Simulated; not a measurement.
Numerical settings for neutral seaborgium, [Rn] 5f14 6d4 7s2. Method: Dirac Kohn-Sham, PBE, spin-unpolarised, spherical densities, finite nucleus; open shells fill j = l - 1/2 first; Fermi nuclear charge, rms radius 5.97 fm (estimated from 0.836 A^(1/3) + 0.57 fm); computed with a radial shooting solver on a logarithmic mesh with Libxc functionals. The defaults (mesh step 0.008 in ln r, mesh end at 40 bohr or more with all orbitals vanishing there, Anderson mixing 0.5 over 9 steps, residual threshold near 1e-9 with the energy settled to 1e-9 hartree or 1e-11 of itself, here a cap of 76 iterations) give E = -40745.697 hartree and 6d3/2 at -3.995 eV in 15 iterations. Run on one thread of a shared host, so times are rough (Intel(R) Xeon(R) Platinum 8559C): 0.21 s of CPU time, 0.21 s wall, 15 iterations on 2440 mesh points. Changes against that run (0 stands for a change within the tolerance of the run):

setting	iterations	converged	E (mhartree)	e(6d3/2) (meV)	CPU (s)
mesh step in ln r 0.03	15	yes	+0.0363	0	0.07
mesh step in ln r 0.003	16	yes	0	0	0.58
mesh step in ln r 0.08	2	no	diverged	-	0.02
mesh end (bohr) 12	15	yes	+0.03	+3.51	0.22
mesh end (bohr) 5	16	yes	+174	+3.06e+03	0.2
residual threshold 1e-16	76	no	0	0	0.51
residual threshold 1e-05	11	yes	0	+0.099	0.18
mixing 1	14	yes	0	0	0.21
linear mixing, mixing 0.8	76	no	+1.18e+05	-1.38e+04	2.4
linear mixing, mixing 0.5	31	yes	0	0	0.33
mixing history 2	23	yes	0	0	0.27
iteration cap 3	3	no	+94.8	-194	0.07

Settings that end as converged yet miss the energy by more than 1 mhartree: mesh end (bohr) 5 (+0.174 hartree). A mesh that ends early acts as a hard wall.
